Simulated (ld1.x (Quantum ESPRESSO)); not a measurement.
**Building the TM potential for V (Z = 23) (LDA (PZ), scalar-relativistic).**

```
Element                 : V (Z = 23)
Generator               : ld1.x (Quantum ESPRESSO) 7.5
Type                    : norm-conserving Troullier–Martins (Kleinman–Bylander form)
Functional              : LDA (PZ)
Relativity              : scalar-relativistic
Frozen core             : [Ne]
Valence charge          : 13
Reference configuration : 3s2 3p6 3d3 4s2 4p0
Partial waves           : 3p (bound): rc 1.40 bohr; 3d (bound): rc 2.30 bohr; 3s (bound): rc 0.95 bohr
Local potential         : the s channel
Core correction         : Bessel-smoothed model core inside 0.50 bohr
```

Occupied shells without a wave of their own: 4s. They enter only through the test configuration that unscreens the potential, and ld1.x also counts them in the model core charge.

All-electron outer shells of the reference configuration (LDA (PZ), scalar-relativistic, ld1.x):

```
shell  level (eV)  outermost node (bohr)  outermost maximum (bohr)
   2s     -601.09                   0.09                      0.26
   2p     -502.84                      –                      0.21
   3s      -69.83                   0.38                      0.82
   3p      -43.95                   0.35                      0.84
   3d       -5.38                      –                      0.88
   4s       -4.85                   1.17                      2.72
   4p       -1.53                   1.30                      3.63
```

What the tests gave:

| Property | Result |
| --- | --- |
| Cutoffs needed | 140 Ry and 260 Ry (the cutoffs (Ry, on a coarse ladder) from which the occupation-weighted sum of valence levels, in a spherical-Bessel basis at the reference potential, stays within 10 and 1 mRy of its value at 400 Ry) |
| Ghost test | no extra level below or beside the all-electron valence levels (p, d, s, f tested) (spherical-Bessel basis up to 400 Ry, 20 bohr box) |
| Largest excitation error | -1185 meV (all-electron minus pseudo) for 3s2 3p6 3d2 4s0 4p0, out of 7 test configurations |

ld1.x takes every shell without a wave as core, so the model core holds the 4s electrons as well and exchange and correlation see them twice. This cancels in the reference configuration, but the file is broken for other ones, and its errors say nothing about a proper core correction.

Generation and tests took about 1.9 s on one core of a shared server CPU.
